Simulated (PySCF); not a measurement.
The vertical singlet excitations below were computed for one of the candidates. Method used: PySCF 2.14.0, density-fitted response routines, TDDFT PBE0/def2-SVPD, vertical, gas phase, core orbitals frozen in the response. Geometries: PBE0-D3(BJ)/def2-SVP, one conformer each.

```
state  λ (nm)       f
   S1   265.2   0.217
   S2   228.9   0.058
   S3   214.7   0.015
   S4   203.9   0.021
   S5   196.8   0.073
   S6   193.5  0.0032
   S7   192.1  0.0046
   S8   191.9   0.020
   S9   187.8   0.011
  S10   185.5  0.0061
```

Triplets computed (Tamm–Dancoff): 2.81, 4.61, 5.28, 5.65 eV.

Orbital energies (eV): HOMO-3 -9.00, HOMO-2 -8.17, HOMO-1 -7.34, HOMO -6.18, LUMO -0.99, LUMO+1 0.59, LUMO+2 0.88.

**Question.** Which structure fits? All have the formula C7H13NSi.
A. `CC#C[C@@H]1C[Si@@H]1N(C)C`
B. `C=C1CC/C1=C/C[SiH2]N`
C. `C[C@H]1C[Si@@H](N)C[C@H]1C#C`
D. `C#C[C@@H]1C[Si@@H](N)C[C@H]1C`
E. `C/C=N/[SiH2]C(C1CC1)=C`

**Answer.** B. Its S1 lies at 4.67 eV; the nearest of the others has S1 at 4.38 eV. S1 is HOMO→LUMO (93%). Löwdin shares by element: HOMO carbon 69% or more (atoms not listed hold the other 31%); LUMO carbon 67% or more (atoms not listed hold the other 33%). At the same level the other candidates give, for their lowest levels:
- `C#C[C@@H]1C[Si@H](N)C[C@@H]1C`: 196 nm (f 0.016); 191 nm (f 0.001); 185 nm (f 0.002); 185 nm (f 0.001); 177 nm (f 0.033); T1 5.24 eV; HOMO -7.24, LUMO 0.42 eV
- `C#C[C@@H]1C[Si@@H](N)C[C@H]1C`: 194 nm (f 0.023); 191 nm (f 0.001); 185 nm (f 0.009); 184 nm (f 0.002); 176 nm (f 0.012); T1 5.24 eV; HOMO -7.25, LUMO 0.43 eV
- `CC#C[C@@H]1C[Si@@H]1N(C)C`: 231 nm (f 0.050); 226 nm (f 0.057); 218 nm (f 0.012); 210 nm (f 0.015); 209 nm (f 0.023); T1 4.68 eV; HOMO -5.91, LUMO 0.49 eV
- `C=C([SiH2]/N=C/C)C1CC1`: 283 nm (f 0.000); 230 nm (f 0.002); 210 nm (f 0.001); 196 nm (f 0.146); 192 nm (f 0.145); T1 3.76 eV; HOMO -6.90, LUMO -0.60 eV

Conformer computed: `[CH2:1]=[C:2]1[CH2:3][CH2:4]/[C:5]1=[CH:6]/[CH2:7][SiH2:8][NH2:9]`: C5–C6–C7–Si8 93°, C6–C7–Si8–N9 -66°, H–N9–Si8–C7 48°, H–N9–Si8–C7 -172°.

Cost: 5 timed runs behind this (TDDFT PBE0/def2-SVPD; inputs of 22 atoms) took 7.8 to 17 min of wall time each (median 9.5 min), on one thread of Arm Neoverse N1 or Arm Neoverse V2. The hosts were shared with other jobs.
